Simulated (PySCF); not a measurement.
Compound: cis-Ti(py)2F4, C10H10F4N2Ti (singlet state).
Geometry (PBE0-D3(BJ)/def2-SVP, Å), atoms numbered from 1 in this order:
```xyz
27
C10H10F4N2Ti angstrom
Ti    -1.675   -0.044   -1.604
N     -1.437    0.143    0.688
C     -1.284    1.341    1.259
C     -1.216    1.501    2.639
C     -1.317    0.373    3.450
C     -1.482   -0.871    2.848
C     -1.536   -0.942    1.461
H     -1.222    2.184    0.567
H     -1.091    2.498    3.065
H     -1.272    0.464    4.538
H     -1.571   -1.783    3.442
H     -1.664   -1.886    0.926
F     -1.521   -0.200   -3.336
N      0.632   -0.163   -1.456
C      1.238   -1.345   -1.308
C      2.623   -1.470   -1.288
C      3.402   -0.326   -1.430
C      2.765    0.902   -1.589
C      1.375    0.939   -1.596
H      0.569   -2.202   -1.209
H      3.076   -2.456   -1.165
H      4.493   -0.390   -1.421
H      3.333    1.827   -1.708
H      0.814    1.869   -1.718
F     -3.398    0.066   -1.350
F     -1.293    1.724   -1.500
F     -1.496   -1.798   -1.185
```

NICS is the negative of the GIAO shielding at a point without a nucleus: at the ring centre (0) and 1 Å above and below it (1); zz is the component along the ring normal. Level: GIAO B3LYP/pcSseg-1 (pcSseg-2 on Ti) (PySCF, non-relativistic, gas phase) on the PBE0-D3(BJ)/def2-SVP geometry, one conformer.

Ring bond lengths (Å): N2–C3 1.336, C3–C4 1.391, C4–C5 1.392, C5–C6 1.392, C6–C7 1.391, C7–N2 1.336; N14–C15 1.336, C15–C16 1.391, C16–C17 1.392, C17–C18 1.392, C18–C19 1.391, C19–N14 1.336.

Q: Give the NICS values of each ring in ppm.

A: 
```
                   ring                    type  NICS(0)  NICS(1), two faces  NICS(1)zz, two faces  rms pucker (Å)  centre to ring atoms, mean (Å)
      N2–C3–C4–C5–C6–C7  6-membered ring with N     -7.7       -11.5 / -11.0         -28.2 / -28.4            0.00                            1.37
N14–C15–C16–C17–C18–C19  6-membered ring with N     -7.7       -11.0 / -11.5         -28.4 / -28.2            0.00                            1.37
```

Q: What can be read from them?

A: 
- N2–C3–C4–C5–C6–C7: mean NICS(1)zz -28.3 ppm, shielded.
- N14–C15–C16–C17–C18–C19: mean NICS(1)zz -28.3 ppm, shielded.

Q: How shielded are the nuclei of the rings and their hydrogens (means over atoms taken as equivalent)?

A: 
```json
{"atoms": "N2 (×2)", "environment": "nitrogen bonded to 2 C and Ti", "σ isotropic (ppm)": "-60.8", "principal values of the symmetric part, first atom (ppm)": "-269.3, -176.0, 262.2"}
{"atoms": "C3 (×4)", "environment": "carbon bonded to C, N and H", "σ isotropic (ppm)": "22.8", "principal values of the symmetric part, first atom (ppm)": "-83.5, 3.5, 148.8"}
{"atoms": "C4 (×4)", "environment": "carbon bonded to 2 C and H", "σ isotropic (ppm)": "49.7", "principal values of the symmetric part, first atom (ppm)": "-63.5, 43.3, 169.5"}
{"atoms": "C5 (×2)", "environment": "carbon bonded to 2 C and H", "σ isotropic (ppm)": "34.7", "principal values of the symmetric part, first atom (ppm)": "-82.3, 11.9, 174.5"}
{"atoms": "H8 (×4)", "environment": "hydrogen on carbon", "σ isotropic (ppm)": "21.90", "principal values of the symmetric part, first atom (ppm)": "17.7, 20.3, 27.9"}
{"atoms": "H9 (×4)", "environment": "hydrogen on carbon", "σ isotropic (ppm)": "24.18", "principal values of the symmetric part, first atom (ppm)": "21.1, 24.2, 27.3"}
{"atoms": "H10 (×2)", "environment": "hydrogen on carbon", "σ isotropic (ppm)": "23.78", "principal values of the symmetric part, first atom (ppm)": "20.7, 23.9, 26.7"}
```

Q: How do the values depend on the level or the medium?

A: 
```tsv
level	NICS(0), N2–C3–C4–C5–C6–C7	mean NICS(1)zz, N2–C3–C4–C5–C6–C7	NICS(0), N14–C15–C16–C17–C18–C19	mean NICS(1)zz, N14–C15–C16–C17–C18–C19
B3LYP/pcSseg-1 (pcSseg-2 on Ti), gas	-7.7	-28.3	-7.7	-28.3
PBE/pcSseg-1 (pcSseg-2 on Ti), gas	-7.4	-27.8	-7.4	-27.8
PBE0/pcSseg-1 (pcSseg-2 on Ti), gas	-7.8	-28.6	-7.8	-28.6
```

The geometry is the same throughout.

The run took 3.2 min wall, 7.1 min CPU on 2 threads, Intel Xeon Platinum 8259CL at 2.50 GHz (x86_64) (shared host), and the process peaked at 3.7 GiB of memory. This is the whole shielding run at B3LYP/pcSseg-1 (pcSseg-2 on Ti), SCF included.
